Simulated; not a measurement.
(Me2Ga-mu-SMe)2 (C6H18Ga2S2). The state is a singlet with charge 0. Geometry PBE-D4/def2-SVP; atoms count from 1.

| atom | x (Å) | y (Å) | z (Å) |
| --- | --- | --- | --- |
| Ga1 | 0.1461 | -1.2817 | 1.0334 |
| C2 | -1.4084 | -1.6625 | 2.2051 |
| C3 | 1.8732 | -2.2517 | 0.9322 |
| S4 | -0.7240 | -1.0609 | -1.2280 |
| C5 | 0.6289 | -1.7427 | -2.2655 |
| Ga6 | -0.1356 | 1.2911 | -1.0253 |
| C7 | -1.8444 | 2.2961 | -0.9670 |
| C8 | 1.4518 | 1.6269 | -2.1661 |
| S9 | 0.6909 | 1.0784 | 1.2519 |
| C10 | -0.6978 | 1.7332 | 2.2590 |
| H11 | -1.6699 | -2.7387 | 2.1402 |
| H12 | -1.1794 | -1.4293 | 3.2656 |
| H13 | -2.3016 | -1.0786 | 1.9053 |
| H14 | 2.6175 | -1.7023 | 0.3218 |
| H15 | 2.2936 | -2.3722 | 1.9516 |
| H16 | 1.7419 | -3.2628 | 0.4945 |
| H17 | 0.4535 | -1.4410 | -3.3151 |
| H18 | 1.6198 | -1.3775 | -1.9399 |
| H19 | 0.6038 | -2.8465 | -2.1956 |
| H20 | -1.6992 | 3.3149 | -0.5529 |
| H21 | -2.2517 | 2.3987 | -1.9935 |
| H22 | -2.6051 | 1.7756 | -0.3518 |
| H23 | 1.2377 | 1.4060 | -3.2318 |
| H24 | 1.7461 | 2.6936 | -2.0901 |
| H25 | 2.3195 | 1.0135 | -1.8511 |
| H26 | -0.7044 | 2.8362 | 2.1749 |
| H27 | -1.6723 | 1.3344 | 1.9229 |
| H28 | -0.5306 | 1.4498 | 3.3152 |

Question: Estimate the Mulliken populations from the PBE0/def2-TZVP orbitals of the program.

Answer: 
```tsv
atom	charge (e)
Ga1	0.38
C2	-0.53
C3	-0.54
S4	-0.25
C5	-0.34
Ga6	0.38
C7	-0.53
C8	-0.54
S9	-0.25
C10	-0.34
H11	0.14
H12	0.14
H13	0.13
H14	0.13
H15	0.14
H16	0.14
H17	0.15
H18	0.14
H19	0.15
H20	0.13
H21	0.14
H22	0.13
H23	0.14
H24	0.14
H25	0.13
H26	0.15
H27	0.14
H28	0.16
```
Mulliken values and Mayer orders depend strongly on the basis.

Question: And the Mayer bond orders between bonded heavy atoms (over 0.3)?

Answer: Ga1–C2 0.99 (1.98 Å); Ga1–C3 0.98 (1.98 Å); Ga1–S4 0.63 (2.43 Å); Ga1–S9 0.63 (2.43 Å); S4–C5 0.99 (1.84 Å); S4–Ga6 0.63 (2.43 Å); Ga6–C7 0.99 (1.98 Å); Ga6–C8 0.98 (1.98 Å); Ga6–S9 0.63 (2.43 Å); S9–C10 0.99 (1.84 Å).
